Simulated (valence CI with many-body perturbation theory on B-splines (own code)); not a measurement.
**E1 line list for Rn55+**

Method: configuration interaction combined with many-body perturbation theory (CI+MBPT): three valence electrons over a frozen Dirac-Fock core [Ar] 3d10, radial functions for each j: 11 s, 11 p, 9 d, 7 f, 5 g, 2 h, 1 i, with the one-electron correlation potential Σ1 (screened to all orders), the two-electron term Σ2, the three-electron term Σ3, Breit, model QED; selected single and double excitations, second order for the rest (own B-spline code, finite nucleus).

No measured spectrum was set against this ion. As an estimate, large intervals hold to a few tenths of a per cent, small ones and those within an open d or f shell to about a per cent.

Lines 51 to 100 of 278 in falling wavelength, among levels below 7849.5 × 10³ cm⁻¹, chosen from the strongest by gf and those to the six lowest levels. Wavelengths and rates use the calculated energies. Electric multipoles are in the length gauge, E1 and E2 with the static RPA response of the core. Weak lines are less certain than strong ones. Lines between different terms over intervals too small for the method are left out, as are lines whose strength nearly cancels. The highest levels of a list are the least certain.

Levels are named by their leading jj configuration (3d3/2^4 stands for four electrons in 3d with j = 3/2), which in mixed levels can hold well under half, so a name can repeat and another be missing. Letters in brackets count levels of one name in rising energy.

```tsv
λ vac (nm)	Upper	Lower	A (s⁻¹)	S (a.u.)
8.694	(4p1/2 4p3/2 4d5/2) J=7/2 [b]	(4s 4p3/2 4d5/2) J=7/2 [a]	2.19e+10	5.67e-02
8.667	(4p1/2 4p3/2^2) J=3/2	(4s 4p3/2^2) J=5/2	6.79e+10	8.73e-02
8.652	(4p1/2 4p3/2 4d5/2) J=5/2 [b]	(4s 4p3/2 4d5/2) J=7/2 [a]	3.67e+10	7.05e-02
8.643	(4p1/2^2 4p3/2) J=3/2	(4s 4p1/2 4p3/2) J=5/2	9.46e+10	1.21e-01
8.580	(4p1/2 4p3/2^2) J=5/2	(4s 4p3/2^2) J=5/2	4.26e+10	7.97e-02
8.459	(4p1/2 4p3/2 4d5/2) J=9/2	(4s 4p3/2 4d5/2) J=9/2	4.22e+10	1.26e-01
8.415	(4p1/2 4p3/2 4d3/2) J=5/2 [b]	(4s 4p3/2 4d3/2) J=7/2	7.29e+10	1.29e-01
8.268	(4p1/2^2 4d3/2) J=3/2	(4s 4p1/2 4d3/2) J=3/2 [a]	2.63e+10	2.94e-02
8.260	(4p1/2 4p3/2 4d3/2) J=3/2 [b]	(4s 4p3/2 4d3/2) J=5/2 [a]	4.63e+10	5.15e-02
8.039	(4p1/2^2 4p3/2) J=3/2	(4s 4p1/2 4p3/2) J=3/2 [a]	2.44e+10	2.50e-02
7.298	(4s 4p1/2 4d3/2) J=3/2 [a]	(4s 4p1/2 4p3/2) J=3/2 [b]	2.68e+10	2.05e-02
6.897	(4s 4p1/2 4d3/2) J=5/2	(4s 4p1/2 4p3/2) J=3/2 [b]	4.60e+09	4.47e-03
6.837	(4p1/2 4p3/2 4d3/2) J=5/2 [a]	(4p1/2 4p3/2^2) J=5/2	3.93e+10	3.72e-02
6.720	(4s 4p1/2 4d3/2) J=3/2 [a]	(4s 4p1/2 4p3/2) J=5/2	8.97e+09	5.37e-03
6.491	(4p1/2^2 4d3/2) J=3/2	(4p1/2^2 4p3/2) J=3/2	5.80e+10	3.13e-02
6.378	(4s 4p1/2 4d3/2) J=5/2	(4s 4p1/2 4p3/2) J=5/2	3.79e+10	2.91e-02
6.349	(4s 4p1/2 4d3/2) J=3/2 [a]	(4s 4p1/2 4p3/2) J=3/2 [a]	1.00e+10	5.07e-03
6.330	(4s 4p1/2 4d3/2) J=1/2	(4s 4p1/2 4p3/2) J=3/2 [b]	3.99e+09	9.99e-04
6.252	(4s 4p1/2 4d3/2) J=3/2 [b]	(4s 4p1/2 4p3/2) J=3/2 [b]	1.17e+10	5.64e-03
6.043	(4s 4p1/2 4d3/2) J=5/2	(4s 4p1/2 4p3/2) J=3/2 [a]	1.77e+09	1.16e-03
6.039	(4s^2 4d3/2) J=3/2	(4s^2 4p3/2) J=3/2	1.73e+10	7.50e-03
5.823	(4s 4p1/2 4d3/2) J=3/2 [b]	(4s 4p1/2 4p3/2) J=5/2	1.52e+09	5.91e-04
5.604	(4s 4p1/2 4d3/2) J=1/2	(4s 4p1/2 4p3/2) J=3/2 [a]	1.20e+10	2.09e-03
5.583	(4s 4p1/2 4f7/2) J=5/2	(4s 4p1/2 4d5/2) J=3/2	3.10e+11	1.60e-01
5.570	(4s 4p1/2 4f7/2) J=7/2 [b]	(4s 4p1/2 4d5/2) J=5/2 [b]	2.41e+11	1.64e-01
5.542	(4s 4p1/2 4d3/2) J=3/2 [b]	(4s 4p1/2 4p3/2) J=3/2 [a]	2.80e+10	9.41e-03
5.531	(4s 4p1/2 4f7/2) J=5/2	(4s 4p1/2 4d5/2) J=5/2 [b]	5.68e+10	2.85e-02
5.501	(4s^2 4f7/2) J=7/2	(4s^2 4d5/2) J=5/2	3.04e+11	2.00e-01
5.492	(4s 4p1/2 4d5/2) J=5/2 [a]	(4s 4p1/2 4p3/2) J=3/2 [b]	6.90e+09	3.39e-03
5.477	(4p1/2^2 4f7/2) J=7/2	(4p1/2^2 4d5/2) J=5/2	2.50e+11	1.62e-01
5.476	(4s 4p1/2 4f7/2) J=7/2 [a]	(4s 4p1/2 4d5/2) J=5/2 [a]	2.89e+11	1.87e-01
5.458	(4s 4p1/2 4f7/2) J=9/2	(4s 4p1/2 4d5/2) J=7/2	2.41e+11	1.94e-01
5.426	(4s 4p3/2 4d5/2) J=3/2 [a]	(4s 4p3/2^2) J=3/2	1.68e+11	5.31e-02
5.391	(4s 4p1/2 4f7/2) J=7/2 [b]	(4s 4p1/2 4d5/2) J=7/2	4.76e+10	2.95e-02
5.201	(4p1/2 4p3/2 4d5/2) J=3/2 [a]	(4p1/2 4p3/2^2) J=3/2	2.63e+11	7.31e-02
5.197	(4p1/2 4p3/2 4d5/2) J=5/2 [a]	(4p1/2 4p3/2^2) J=5/2	2.51e+11	1.04e-01
5.158	(4s 4p1/2 4d5/2) J=5/2 [a]	(4s 4p1/2 4p3/2) J=5/2	1.99e+10	8.09e-03
5.154	(4s 4p1/2 4d5/2) J=3/2	(4s 4p1/2 4p3/2) J=1/2	3.98e+11	1.08e-01
5.148	(4s 4p1/2 4d5/2) J=5/2 [b]	(4s 4p1/2 4p3/2) J=3/2 [b]	3.72e+11	1.50e-01
5.104	(4s 4p1/2 4d5/2) J=3/2	(4s 4p1/2 4p3/2) J=3/2 [b]	1.27e+11	3.33e-02
5.068	(4p1/2^2 4d5/2) J=5/2	(4p1/2^2 4p3/2) J=3/2	4.34e+11	1.67e-01
5.055	(4p1/2 4p3/2 4d5/2) J=3/2 [b]	(4p1/2 4p3/2^2) J=1/2	4.41e+11	1.13e-01
5.052	(4s 4p3/2 4d5/2) J=5/2 [a]	(4s 4p3/2^2) J=5/2	4.34e+11	1.66e-01
5.038	(4p1/2 4p3/2 4d5/2) J=1/2	(4p1/2 4p3/2^2) J=1/2	6.87e+11	8.67e-02
5.016	(4s 4p3/2 4d5/2) J=1/2	(4s 4p3/2^2) J=1/2	7.43e+11	9.26e-02
5.001	(4s 4p3/2 4d5/2) J=3/2 [b]	(4s 4p3/2^2) J=3/2	9.53e+10	2.35e-02
4.999	(4s 4p1/2 4d5/2) J=7/2	(4s 4p1/2 4p3/2) J=5/2	4.64e+11	2.29e-01
4.980	(4s^2 4d5/2) J=5/2	(4s^2 4p3/2) J=3/2	6.01e+11	2.20e-01
4.946	(4p1/2 4p3/2 4d5/2) J=7/2 [b]	(4p1/2 4p3/2^2) J=5/2	8.99e+11	4.29e-01
4.936	(4s 4p1/2 4d5/2) J=5/2 [a]	(4s 4p1/2 4p3/2) J=3/2 [a]	5.91e+11	2.11e-01
```

Timing: the run behind this took 96 s of wall time on one thread of Arm Neoverse V2. The host was shared with other jobs, which can slow a run.
